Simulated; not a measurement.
# Reading a saddle point

A first-order saddle point of CH$_{5}$AlCl$_{2}$O, closed shell, PBE0-D4/def2-TZVP, with one imaginary mode of 1287i cm⁻¹:

```
atom    x (Å)    y (Å)    z (Å)
 Al1  -0.8300   0.5627  -0.0056
  C2   1.1865   0.0522  -0.1914
 Cl3  -1.8813   0.4246  -1.8232
 Cl4  -1.0763   2.2895   1.1477
  H5   0.1935  -0.8362   0.4147
  O6  -0.9054  -1.0267   0.8961
  H7   1.2520   0.5962  -1.1433
  H8   1.7595   0.5948   0.5611
  H9   1.7091  -0.8879  -0.4027
 H10  -1.4077  -1.7690   0.5465
```

Computed with an electronic-structure code (basis: def2-TZVPP and def2-QZVPP); correlated methods freeze the cores. Extrapolation: Hartree–Fock as exp(−7.88 √X), correlation as X^−2.97.

(1) Which contacts change along the imaginary mode, and what lies on either side? (A judgement: the text doesn't fix the answer.)

(2) Which side is lower, and how far does the saddle lie above each? (An estimate is asked for; the value comes from the calculation.)

No T1 diagnostic of these runs exceeds 0.010.

Results:

(1) The calculation gives: The step is CH₃AlCl₂ ([CH3][Al]([Cl])[Cl]) + H₂O → AlHCl₂O ([OH][Al]([Cl])[Cl]) + CH₄, with the molecules in contact on both sides. Shortening one way: Al1–O6, C2–H5; lengthening the same way: Al1–C2, H5–O6.
```tsv
pair	one side (Å)	saddle (Å)	other side (Å)
Al1–O6	1.98	1.83	1.68
C2–H5	3.03	1.46	1.10
Al1–C2	1.94	2.09	2.86
H5–O6	0.96	1.21	2.54
```

(2) Computed: The side with Al1–O6, C2–H5 short is lower by 9.95 kcal/mol; the saddle lies 33.04 kcal/mol above it and 23.09 kcal/mol above the other (CCSD(T) at an estimated basis limit (MP2 extrapolated from triple and quadruple zeta, plus CCSD(T) − MP2 in triple zeta); electronic energies).

The step is the kind of ligand exchange by which a precursor binds to a hydroxyl group, or is hydrolysed, in atomic layer deposition of oxides.

Labels in which every atom is bracketed show which atoms are joined, not bond orders.

For scale, one of the runs: CCSD(T)/def2-TZVPP, 258 basis functions, launched by `dft run in.yaml --threads 8 --pin off --events-out ev --progress --plain --max-ram 19148MiB`. Hardware: 8 CPU threads of an Intel Xeon, shared host. Wall time 100 s; peak host memory 5.6 GiB.
